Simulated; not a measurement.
Reactions of `CN(C)C#CO`.

Gas-phase electronic energies from the program, PBE0-D4/def2-TZVP geometries. CBS: MP2 limit from def2 TZ/QZ plus the TZ coupled-cluster correction, frozen cores. This one scheme is used for every species, atoms too. DFT in def2-TZVPP. B3LYP here is the variant with VWN-RPA as its local correlation; programs differ in this. No spin–orbit coupling; open shells (•) take unrestricted orbitals. Spin–orbit coupling would lower the free atoms: a little for C, O. For Se outer-core shells are correlated without core-valence functions, so the limit isn't a true one: a few kJ/mol of doubt a bond, and 10 to 20 or more in all where bonds break to atoms. Scalar relativity is left out up to krypton. One conformer a species, not always the lowest.

| reaction | HF/CBS(def2) (eV) | B3LYP-D4 (eV) | PBE-D4 (eV) | ωB97X-V (eV) | CCSD(T)/CBS(def2) (eV) |
| --- | --- | --- | --- | --- | --- |
| `CN(C)C#CO` → `COCCC#N` | -2.25 | -1.94 | -1.80 | -2.06 | -2.09 |
| `CN(C)C#CO` + NH₃ → `NC#CO` + `CNC` | 0.10 | 0.19 | 0.18 | 0.18 | 0.22 |
| `CN(C)C#CO` → `O=C1CCCN1` | -3.52 | -3.42 | -3.53 | -3.69 | -3.52 |
| `CN(C)C#CO` → `CCN=C=CO` | -0.93 | -1.04 | -1.09 | -0.98 | -1.00 |
| `CN(C)C#CO` → `CC1(O)C=NC1` | -1.21 | -1.16 | -1.28 | -1.46 | -1.45 |
| `CN(C)C#CO` → `C#CCNCO` | -0.75 | -0.58 | -0.49 | -0.64 | -0.79 |
| `CN(C)C#CO` → `C/C=N/C(C)=O` | -2.85 | -2.70 | -2.69 | -2.76 | -2.69 |
| `CN(C)C#CO` → 4 C• + 7 H• + N• + O• | 37.54 | 54.11 | 55.90 | 54.00 | 53.79 |
| `CN(C)C#CO` + H₂Se → `OC#C[SeH]` + `CNC` | -0.10 | -0.06 | -0.07 | -0.07 | -0.13 |

Largest T1 diagnostic: 0.015, for `C/C=N/C(C)=O`.

Wall times of runs on species here (3 to 13 atoms): PBE-D4/def2-TZVPP single point (12 runs), 0.8 to 3.6 s each; B3LYP-D4/def2-TZVPP single point (12 runs), 0.81 to 6.5 s each; PBE0-D4/def2-TZVP relaxation (12 runs), 2.4 to 57 s each; CCSD(T)/def2-TZVPP single point (12 runs), 1.4 s to 6.4 min each. They ran on 2 to 4 threads of various AMD EPYC, Arm Neoverse and Intel Xeon processors (where recorded). Some hosts were shared with other jobs. The program was a development build.
